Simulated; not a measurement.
Species: No. Configuration: [Rn] 5f13 6d1 7s2 (not the ground configuration).

All-electron calculation, scalar-relativistic Kohn-Sham, PBEsol, spin-polarised, spherical densities, point nucleus; open shells are filled with parallel spins first (spin-orbit coupling, left out, can overturn this in heavy ions). Program: a radial shooting solver on a logarithmic mesh with Libxc functionals.

Energy parts (hartree):
total: -36583.7964
kinetic: 45529.7195
electron-nucleus: -94940.1173
Hartree: 13390.1751
exchange-correlation: -563.5737

Orbitals (lengths in bohr, moments of r in powers of bohr; <r^-3> diverges for s and p1/2):
| orbital | occ. | eigenvalue (hartree) | <r^4> | <r^-3> | <1/r> |
|---|---|---|---|---|---|
| 1s up | 1 | -5528.348 | 1.094e-07 | - | 151.4 |
| 1s down | 1 | -5528.348 | 1.094e-07 | - | 151.4 |
| 2s up | 1 | -1077.203 | 0.00001418 | - | 35.67 |
| 2s down | 1 | -1077.202 | 0.00001418 | - | 35.67 |
| 2p up | 3 | -854.6567 | 0.00001474 | 74820 | 27.62 |
| 2p down | 3 | -854.6561 | 0.00001474 | 74820 | 27.62 |
| 3s up | 1 | -280.6160 | 0.0005002 | - | 12.95 |
| 3s down | 1 | -280.6102 | 0.0005002 | - | 12.95 |
| 3p up | 3 | -220.3512 | 0.0006593 | 18920 | 10.75 |
| 3p down | 3 | -220.3450 | 0.0006592 | 18920 | 10.75 |
| 3d up | 5 | -176.8802 | 0.0005180 | 1885 | 9.831 |
| 3d down | 5 | -176.8751 | 0.0005180 | 1885 | 9.831 |
| 4s up | 1 | -75.64942 | 0.009622 | - | 5.674 |
| 4s down | 1 | -75.64531 | 0.009622 | - | 5.674 |
| 4p up | 3 | -56.09071 | 0.01433 | 5250 | 4.812 |
| 4p down | 3 | -56.08715 | 0.01432 | 5250 | 4.812 |
| 4d up | 5 | -39.52760 | 0.01753 | 486.1 | 4.336 |
| 4d down | 5 | -39.52359 | 0.01753 | 486.1 | 4.336 |
| 4f up | 7 | -22.99035 | 0.01739 | 112.7 | 3.996 |
| 4f down | 7 | -22.98445 | 0.01738 | 112.7 | 3.996 |
| 5s up | 1 | -17.65902 | 0.1530 | - | 2.638 |
| 5s down | 1 | -17.64181 | 0.1529 | - | 2.639 |
| 5p up | 3 | -11.34950 | 0.2657 | 1382 | 2.220 |
| 5p down | 3 | -11.32834 | 0.2654 | 1384 | 2.220 |
| 5d up | 5 | -5.61744 | 0.5044 | 108.1 | 1.868 |
| 5d down | 5 | -5.59383 | 0.5040 | 108.2 | 1.869 |
| 5f up | 7 | -0.41506 | 3.592 | 13.75 | 1.311 |
| 5f down | 6 | -0.39048 | 3.608 | 13.75 | 1.311 |
| 6s up | 1 | -2.53594 | 3.650 | - | 1.119 |
| 6s down | 1 | -2.51285 | 3.651 | - | 1.118 |
| 6p up | 3 | -1.08462 | 10.82 | 205.9 | 0.8451 |
| 6p down | 3 | -1.06218 | 10.80 | 205.9 | 0.8453 |
| 6d up | 1 | -0.05983 | 388.9 | 4.217 | 0.4173 |
| 6d down | 0 | -0.03984 | 517.0 | 3.988 | 0.4050 |
| 7s up | 1 | -0.19549 | 302.0 | - | 0.3585 |
| 7s down | 1 | -0.17556 | 327.5 | - | 0.3534 |

The highest occupied level is 6d up at -1.628 eV. Spin moment in Bohr magnetons: 2. Summed over all electrons, <r^2> = 89.24 bohr^2, which gives a Langevin (diamagnetic) susceptibility term of -70.7 x 10^-6 cm^3/mol. The density falls to 0.001 e/bohr^3 at r = 5.03 bohr.

Cost: the run behind this took 0.56 s of wall time on one thread (processor not recorded).
